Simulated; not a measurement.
Ionisation of the americium ion Am59+, [Kr], to [Ar] 3d10 4s2 4p5 as the strength of local exchange is varied. All-electron calculation, Dirac Kohn-Sham, Slater X-alpha exchange (alpha = 2/3 is LDA exchange), no correlation, spin-unpolarised, spherical densities, point nucleus. Program: a radial shooting solver on a logarithmic mesh with Libxc functionals.

| alpha | E(Am59+) (hartree) | exchange (hartree) | IE (eV) | -e of the level emptied (eV) | <r> of it (bohr) |
|---|---|---|---|---|---|
| 0.586 | -27644.2359 | -305.6906 | 3946.9 | 3907.9 (4p3/2) | 0.2980 |
| 0.667 | -27686.5146 | -348.3494 | 3960.0 | 3921.0 (4p3/2) | 0.2975 |
| 0.845 | -27779.5962 | -442.4395 | 3988.8 | 3950.1 (4p3/2) | 0.2963 |
| 0.851 | -27782.7379 | -445.6194 | 3989.8 | 3951.0 (4p3/2) | 0.2962 |
| 0.935 | -27826.7503 | -490.1944 | 4003.4 | 3964.8 (4p3/2) | 0.2957 |
| 1.046 | -27884.9907 | -549.2599 | 4021.5 | 3983.0 (4p3/2) | 0.2949 |

NIST Atomic Spectra Database: 3956 eV (theoretical). The Delta-SCF value meets it near alpha = 0.64. Spin polarisation and multiplet splitting are left out, so open shells lie too high by an amount that depends on their filling.

Beside tabulated values, note that spin-unpolarised runs miss the spin-polarisation part of the exchange energy of open shells.

Timing: 12 timed runs behind this took 0.09 s of wall time each, on one thread (processor not recorded).
